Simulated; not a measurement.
Results at the PBE0-D4/def2-TZVP geometry: LUMO energy (B3LYP/def2-TZVPP) -0.77 eV; LUMO energy (ωB97M-V/def2-TZVPP) 1.42 eV; size of the dipole moment (PBE/def2-TZVPP) 1.42 D.

(1) Which molecule gave them?
A. `C/C=C1/C[Se]1`
B. `O/C=C(/S)Cl`
C. `C1=C[Se]CC1`
D. `[Se]=C[TeH]`

## Answers

(1) A. The others give `[Se]=C[TeH]`: -2.77, -0.65, 2.36; `O/C=C(/S)Cl`: -0.49, 1.84, 0.76; `C1=C[Se]CC1`: -0.17, 2.03, 1.52.

B3LYP here is the variant with VWN-RPA as its local correlation; programs differ in this.

Wall times of runs on species here: PBE0-D4/def2-TZVP vibrational analysis (2 runs), 64 s to 1.7 min each. They ran on 2 threads of Arm Neoverse V2 or Intel Xeon 6975P-C. Shared hosts; development build.
